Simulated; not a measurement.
```yaml
crystal:
  periodic: [false, false, false]
  atoms:
    - {symbol: C, position_ang: [-0.213435, -1.516809, -0.202282]}
    - {symbol: C, position_ang: [-0.099528, 0.816594, 0.109508]}
    - {symbol: C, position_ang: [1.132623, 1.505149, 0.196164]}
    - {symbol: C, position_ang: [1.873223, 0.277427, 0.028298]}
    - {symbol: C, position_ang: [0.678502, -0.473175, -0.066870]}
    - {symbol: C, position_ang: [-1.503320, -0.891513, -0.112301]}
    - {symbol: C, position_ang: [-1.448797, 0.531084, 0.077839]}
    - {symbol: H, position_ang: [1.431003, 2.549834, 0.335028]}
    - {symbol: H, position_ang: [-0.035981, -2.583746, -0.345823]}
    - {symbol: H, position_ang: [-2.444069, -1.449425, -0.182284]}
    - {symbol: H, position_ang: [2.942711, 0.043825, -0.007622]}
    - {symbol: H, position_ang: [-2.312921, 1.190764, 0.170345]}
basis:
  gaussian: {orbitals: "6-31G*"}
magnetization: {spin_polarized: false, initial_magnetization: 1}
hamiltonian: {xc: {name: wB97X-V}}
scf: {omitted_lower_state_checks: [starts]}
output: {forces: true}
```

```sh
$ dft run in.yaml --threads 4 --pin off --events-out ev --progress --plain --max-ram 4787MiB
```

Output, abridged:

```
Functional definition: wB97X-V
1178 factors; integrals over basis functions are off by at most 1.0e-3 eV
273 factors; integrals over basis functions are off by at most 3.4e-6 eV
mean field evaluation 1: about -7330.6453 eV, gradient 3.0e1 eV
mean field evaluation 2: about -7330.8935 eV, gradient 3.0e1 eV
mean field evaluation 4: about -7333.3455 eV, gradient 4.6e0 eV
mean field evaluation 8: about -7333.4104 eV, gradient 7.9e-1 eV
mean field evaluation 16: about -7333.4124 eV, gradient 6.0e-4 eV
mean field -7333.41235219 eV, -269.4979331776 hartree, gradient 2.5e-5 eV, S^2 0.750000; 0 other end points of the search recorded, 0 dependent functions left out
reference -7333.41235089 eV, -269.4979331297 hartree; 24, 23 occupied and 91, 92 virtual orbitals, 1178 factors
Total energy: -7333.41235089 eV, -269.4979331297 hartree
Atom 0 at    -0.213435    -1.516809    -0.202282 Å, force     0.118067     0.652528     0.087590 eV/Å
Atom 1 at    -0.099528     0.816594     0.109508 Å, force    -1.296702    -2.312480    -0.304086 eV/Å
Atom 2 at     1.132623     1.505149     0.196164 Å, force     3.249352    -0.732969    -0.112408 eV/Å
Atom 3 at     1.873223     0.277427     0.028298 Å, force     0.885880     3.184850     0.423082 eV/Å
Atom 4 at     0.678502    -0.473175    -0.066870 Å, force    -2.667786    -0.038117     0.006705 eV/Å
Atom 5 at    -1.503320    -0.891513    -0.112301 Å, force    -0.982848    -0.582969    -0.073437 eV/Å
Atom 6 at    -1.448797     0.531084     0.077839 Å, force     0.635655    -0.205457    -0.030530 eV/Å
Atom 7 at     1.431003     2.549834     0.335028 Å, force    -0.041617    -0.287429    -0.038707 eV/Å
Atom 8 at    -0.035981    -2.583746    -0.345823 Å, force    -0.027747     0.213777     0.028581 eV/Å
Atom 9 at    -2.444069    -1.449425    -0.182284 Å, force     0.225764     0.133886     0.016501 eV/Å
Atom 10 at     2.942711     0.043825    -0.007622 Å, force    -0.274824     0.099641     0.014219 eV/Å
Atom 11 at    -2.312921     1.190764     0.170345 Å, force     0.176806    -0.125260    -0.017509 eV/Å
Dipole moment:     0.178639     0.105903     0.013552 e Å
Checks for a lower state left out: starts
```

Run time 12 s (4 threads of Arm Neoverse V2 on a shared host).

The 6-31G sets use Cartesian d functions.

With spin_polarized false and unpaired electrons the run is restricted open-shell.
